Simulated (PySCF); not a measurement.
Field gradients from PBE0/pcSseg-1 densities (PySCF, non-relativistic) at GFN2-xTB geometries, isolated species, one conformer each; χzz is the principal value of largest magnitude, with Q(14N) = 0.02044 b, Q(17O) = −0.0256 b. GFN2-xTB bond lengths can be off by several hundredths of an ångström, more for odd bonds, and the gradients follow them. With so small a basis the couplings can be 20 % off.

Problem. Rank these 14N sites by the size of the quadrupole coupling, smallest first.
A. N7 (pyrrole-type nitrogen) in `[CH2:1]=[CH:2][c:3]1[cH:4][cH:5][n:6][n:7]1[CH2:8][CH3:9]`
B. N7 (nitrile nitrogen) in `[CH3:1][CH2:2][C@H:3]([CH3:4])[CH:5]([C:6]#[N:7])[C:8]#[N:9]`
C. The nitrogen bound to a carbonyl carbon of `CO[SiH2]C(=O)NC1CC1`
D. N4 (pyrrole-type nitrogen) in `[CH2:1]=[CH:2][CH2:3][n:4]1[n:5][cH:6][cH:7][c:8]1[CH3:9]`
E. The nitrogen bridging silicon atoms of `C=C(C=O)[Si@@H](N[SiH3])[SiH2]C`

Solution. A (3.296 MHz), D (3.526 MHz), E (3.697 MHz), C (4.213 MHz), B (4.777 MHz).

Problem. These 17O couplings (χzz in MHz, η) are listed in rising order: (-9.392, 0.06); (10.07, 0.52); (11.69, 0.51). Assign them to: O3 (silyl ether oxygen) in `[CH2:1]=[CH:2][O:3][SiH2:4][CH2:5][C:6](=[O:7])[NH:8][CH3:9]`; the carbonyl oxygen of `C[C@H](CC(=O)Cl)C(F)(F)F`; the aldehyde oxygen of `C=C(C=O)[Si@@H](N[SiH3])[SiH2]C`.

Solution. -9.392 MHz, η 0.06: O3 (silyl ether oxygen) in `[CH2:1]=[CH:2][O:3][SiH2:4][CH2:5][C:6](=[O:7])[NH:8][CH3:9]`; 10.07 MHz, η 0.52: the carbonyl oxygen of `C[C@H](CC(=O)Cl)C(F)(F)F`; 11.69 MHz, η 0.51: the aldehyde oxygen of `C=C(C=O)[Si@@H](N[SiH3])[SiH2]C`.

All sites together:

| nucleus | site | Vzz (au) | η | χzz (MHz) |
| --- | --- | --- | --- | --- |
| 14N | the nitrogen bridging silicon atoms of C=C(C=O)[Si@@H](N[SiH3])[SiH2]C | -0.770 | 0.45 | -3.697 |
| 14N | N7 (nitrile nitrogen) in [CH3:1][CH2:2][C@H:3]([CH3:4])[CH:5]([C:6]#[N:7])[C:8]#[N:9] | -0.995 | 0.03 | -4.777 |
| 14N | N7 (pyrrole-type nitrogen) in [CH2:1]=[CH:2][c:3]1[cH:4][cH:5][n:6][n:7]1[CH2:8][CH3:9] | -0.686 | 0.35 | -3.296 |
| 14N | N4 (pyrrole-type nitrogen) in [CH2:1]=[CH:2][CH2:3][n:4]1[n:5][cH:6][cH:7][c:8]1[CH3:9] | -0.734 | 0.33 | -3.526 |
| 14N | the nitrogen bound to a carbonyl carbon of CO[SiH2]C(=O)NC1CC1 | -0.877 | 0.21 | -4.213 |
| 17O | O3 (silyl ether oxygen) in [CH2:1]=[CH:2][O:3][SiH2:4][CH2:5][C:6](=[O:7])[NH:8][CH3:9] | 1.561 | 0.06 | -9.392 |
| 17O | the carbonyl oxygen of C[C@H](CC(=O)Cl)C(F)(F)F | -1.673 | 0.52 | 10.07 |
| 17O | the aldehyde oxygen of C=C(C=O)[Si@@H](N[SiH3])[SiH2]C | -1.944 | 0.51 | 11.69 |

Time and hardware: 7 timed runs behind this (PBE0/pcSseg-1 NMR shielding; inputs of 16 to 22 atoms) needed 34 s to 4.1 min of wall time each (median 92 s), on one thread of various Arm Neoverse and Intel Xeon processors (where recorded). Some hosts were shared with other jobs.
